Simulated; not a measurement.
`C[S][Zn][Cl]` + `CNC` → `C[N](C)[Zn][Cl]` + CH₃SH at 298.15 K and 1 bar (ligand exchange at a Zn–S bond).

Computed with an electronic-structure code on PBE0-D4/def2-TZVP structures; ΔE is electronic, products minus reactants. CCSD(T)/CBS is the MP2 limit (def2-TZVPP, def2-QZVPP) plus CCSD(T) − MP2 in def2-TZVPP, frozen cores. This one scheme is used for every species. Scalar relativity is left out up to krypton. One conformer a species, not always the lowest.

```tsv
species	CCSD(T)/CBS energy (Eh)	H − E (kJ/mol)	S (J/(mol·K))
`C[S][Zn][Cl]`	-2675.87800	125.1	349.6
`CNC`	-135.00321	256.9	271.4
`C[N](C)[Zn][Cl]`	-2372.62212	238.9	367.4
CH₃SH	-438.22835	133.0	253.2
```

H − E and S are ideal-gas, rigid-rotor, harmonic terms from PBE0-D4/def2-TZVP, for one conformer and one mirror image of each species. 1 Eh = 2625.50 kJ/mol, R = 8.31446 J/(mol·K).

By hand: ΔE, ΔH, ΔS and ΔG.

ΔE = (-2372.62212) + (-438.22835) − (-2675.87800) − (-135.00321) = 0.03074 Eh = 80.7 kJ/mol. Δ(H − E) = 238.9 + 133.0 − 125.1 − 256.9 = -10.1, so ΔH = 70.6 kJ/mol. ΔS = 367.4 + 253.2 − 349.6 − 271.4 = -0.4 J/(mol·K). ΔG = 70.6 − 298.15 × (-0.4)/1000 = 70.7 kJ/mol.

By hand: the equilibrium constant, and the temperature at which ΔG would vanish if ΔH and ΔS stayed fixed.

log₁₀ K = −ΔG/(RT ln 10) = -12.4. ΔH and −TΔS have one sign here, so there is no such temperature. One of them is within its doubt of zero, so this could turn.

The number of gas molecules stays the same, so ΔS is small and ΔH decides. A doubt of 5 kJ/mol in ΔE shifts log₁₀ K by 0.9 here. Other conformers and mirror images would add mixing entropy, several J/(mol·K) or more a flexible species. Modes under 60 cm⁻¹, often nearly free rotors, make the harmonic entropy too high. These are equilibria of isolated gas molecules and say nothing of rates. Largest T1 diagnostic: 0.014 (customary marks: 0.02 for closed shells, 0.045 for open ones).

Wall times of runs on species here (6 to 11 atoms): PBE0-D4/def2-TZVPP single point (4 runs), 0.35 to 2.5 s each on 2 to 8 threads; MP2/def2-QZVPP single point, 12 s on 2 threads; CCSD(T)/def2-TZVPP single point (2 runs), 1.4 to 26 s each on 2 to 4 threads; CCSD(T)/def2-QZVPP single point, 14 s on 4 threads; PBE0-D4/def2-TZVP relaxation (4 runs), 2.7 to 30 s each on 2 to 8 threads; PBE0-D4/def2-TZVP vibrational analysis (4 runs), 7.5 s to 1.9 min each on 2 to 8 threads. They ran on Arm Neoverse V2 or Intel Xeon 6975P-C (where recorded). Some hosts were shared, and the program was a development build.
